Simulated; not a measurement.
Values are calculated unless marked as measured or tabulated.
Species: Ho IV. Configuration: [Xe] 4f10.

Level of theory: scalar-relativistic Kohn-Sham, r2SCAN, spin-polarised, spherical densities, finite nucleus; open shells are filled with parallel spins first (spin-orbit coupling, left out, can overturn this in heavy ions); meta-GGA in the generalised Kohn-Sham scheme; Fermi nuclear charge, rms radius 5.2022 fm (a radial shooting solver on a logarithmic mesh with Libxc functionals).

Energy parts (eV):
| part | energy |
|---|---|
| total | -343271.78 |
| kinetic | 371205.44 |
| electron-nucleus | -839150.45 |
| Hartree | 132017.01 |
| exchange-correlation | -7343.77 |

Orbitals (lengths in bohr, moments of r in powers of bohr; r(max) is where P^2 peaks):
| orbital | occ. | eigenvalue (eV) | <r> | <1/r> | r(max) |
|---|---|---|---|---|---|
| 1s up | 1 | -55600.43 | 0.02074 | 76.04 | 0.01311 |
| 1s down | 1 | -55600.43 | 0.02074 | 76.04 | 0.01311 |
| 2s up | 1 | -9350.186 | 0.08807 | 17.70 | 0.07458 |
| 2s down | 1 | -9350.184 | 0.08807 | 17.70 | 0.07458 |
| 2p up | 3 | -8283.986 | 0.07807 | 16.38 | 0.06061 |
| 2p down | 3 | -8283.974 | 0.07807 | 16.38 | 0.06061 |
| 3s up | 1 | -2123.846 | 0.2296 | 6.530 | 0.2110 |
| 3s down | 1 | -2121.617 | 0.2295 | 6.535 | 0.2110 |
| 3p up | 3 | -1796.374 | 0.2287 | 6.104 | 0.2076 |
| 3p down | 3 | -1794.143 | 0.2286 | 6.109 | 0.2075 |
| 3d up | 5 | -1380.360 | 0.2080 | 5.778 | 0.1698 |
| 3d down | 5 | -1378.643 | 0.2078 | 5.783 | 0.1697 |
| 4s up | 1 | -452.5245 | 0.5186 | 2.747 | 0.4838 |
| 4s down | 1 | -447.6979 | 0.5187 | 2.745 | 0.4837 |
| 4p up | 3 | -344.1193 | 0.5493 | 2.519 | 0.5053 |
| 4p down | 3 | -339.3177 | 0.5495 | 2.517 | 0.5052 |
| 4d up | 5 | -197.0253 | 0.5946 | 2.226 | 0.5227 |
| 4d down | 5 | -192.2344 | 0.5955 | 2.223 | 0.5226 |
| 4f up | 7 | -36.7404 | 0.7736 | 1.678 | 0.5198 |
| 4f down | 3 | -32.4158 | 0.7991 | 1.647 | 0.5217 |
| 5s up | 1 | -82.5195 | 1.248 | 1.062 | 1.122 |
| 5s down | 1 | -80.4123 | 1.265 | 1.044 | 1.133 |
| 5p up | 3 | -56.0235 | 1.441 | 0.9039 | 1.269 |
| 5p down | 3 | -54.5926 | 1.463 | 0.8867 | 1.283 |
| 5d up | 0 | -24.5794 | 2.044 | 0.6263 | 1.683 |
| 5d down | 0 | -23.8814 | 2.079 | 0.6140 | 1.711 |
| 6s up | 0 | -22.1196 | 3.023 | 0.4244 | 2.777 |
| 6s down | 0 | -21.5996 | 3.070 | 0.4191 | 2.823 |

The highest occupied level is 4f down at -32.416 eV. Summed over all electrons, <r^2> = 33.57 bohr^2, which gives a Langevin (diamagnetic) susceptibility term of -26.6 x 10^-6 cm^3/mol. The electron density at the nucleus is 8.47e+05 e/bohr^3 (large components only). For comparison, the ionisation energy in NIST's Atomic Spectra Database is 42.5 eV (semi-empirical). In exact Kohn-Sham theory the highest level is minus the ionisation energy, but local and semilocal functionals leave it too shallow, through self-interaction and a potential that decays too fast; potentials with the right tail come closer. Spin moment in Bohr magnetons: 4. The spin density at the nucleus is 6.41 e/bohr^3 (1s 0.01, 2s -0.51, 3s -15.34, 4s 4.03, 5s 18.22).

Run time: the calculation behind this took 0.19 s of wall time on one thread (processor not recorded).
